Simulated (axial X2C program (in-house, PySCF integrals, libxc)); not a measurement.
## Excited states of LiSg⁺ by EOM-EE-CCSD

Computed with an in-house all-electron X2C program for linear molecules (integrals from PySCF): two-component X2C with atomic mean-field Coulomb and Gaunt terms, Gaussian nuclei, basis Sg dyall-acv3z, Li dyall-acv3z with contracted cores.

R = 2.842 Å (near the PBE0 minimum at charge 1 of the determinant lowest at the starting distance; the state shown can have its own minimum elsewhere).

Hartree–Fock spinors of LiSg⁺ (one of each Kramers pair; a window near the gap, which can cut inner shells):

```tsv
ω	occupied	ε (eV)	character
1/2	yes	-13.67	53% Sg s, 17% Li p, 13% Sg d
3/2	yes	-13.10	99% Sg d
1/2	yes	-13.07	80% Sg d, 13% Sg s, 3% Li p
1/2	no	-4.43	59% Sg p, 23% Li s, 7% Li p
1/2	no	-3.68	35% Sg p, 33% Li p, 21% Li s
3/2	no	-3.11	55% Li p, 27% Sg p, 16% Sg d
1/2	no	-2.84	43% Li p, 20% Sg d, 15% Sg p
1/2	no	-2.11	53% Sg d, 36% Sg p, 7% Li p
3/2	no	-2.09	57% Sg d, 37% Sg p, 4% Li p
```

Vertical excitation energies from the closed-shell determinant state of LiSg⁺:

| Ω | excitation (eV) | cm⁻¹ | hole of the leading pair | particle of the leading pair | weight of the pair (for Ω = 0 its time-reversed partner can hold as much again) | singles weight |
| --- | --- | --- | --- | --- | --- | --- |
| 0⁻ | 0.862 | 6949 | 50% Sg dπ, 42% Sg dσ | 46% Sg dπ, 44% Sg dσ | 0.27 | 0.96 |
| 1 | 0.963 | 7770 | 75% Sg dδ, 24% Sg dπ | 100% Sg dδ | 0.41 | 0.96 |
| 2 | 1.587 | 12801 | 75% Sg dδ, 24% Sg dπ | 41% Sg dπ, 29% Sg dσ, 11% Sg pσ | 0.88 | 0.93 |
| 1 | 1.727 | 13931 | 75% Sg dδ, 24% Sg dπ | 44% Sg dπ, 38% Sg dσ | 0.67 | 0.93 |
| 0⁺ | 1.789 | 14426 | 50% Sg dπ, 41% Sg dσ | 43% Sg dπ, 35% Sg dσ, 8% Sg pσ | 0.27 | 0.95 |
| 1 | 1.867 | 15055 | 50% Sg dπ, 42% Sg dσ | 34% Sg dπ, 20% Sg pσ, 17% Sg dσ | 0.67 | 0.93 |
| 3 | 1.899 | 15313 | 75% Sg dδ, 24% Sg dπ | 71% Sg dπ, 24% Sg dδ | 0.90 | 0.94 |
| 0⁺ | 1.968 | 15869 | 75% Sg dδ, 24% Sg dπ | 70% Sg dπ, 24% Sg dδ | 0.26 | 0.90 |

This point took 120 s on 1 thread of Arm Neoverse N1, on a shared host.

Reference electrons by ω block (each with its −ω partner): 1/2: 29, 3/2: 16, 5/2: 7, 7/2: 2. 14 electrons of LiSg⁺ correlated (inner shells frozen), 88 natural virtual spinors (a truncated set); levels can be off by some tenths of an eV. Roots sought by Ω: (0: 5, 1: 4, 2: 3, 3: 1); the list ends where they run out and leaves out roots under 60 % singles weight. The solver can skip a root, and states that need a further excitation, which the method places far too high, are missing though they may lie low or lowest. T1 of the reference 0.019 (Lee–Taylor). Number of frozen shells: Sg 5 s, 4 p, 3 d, 2 f; Li 1 s.
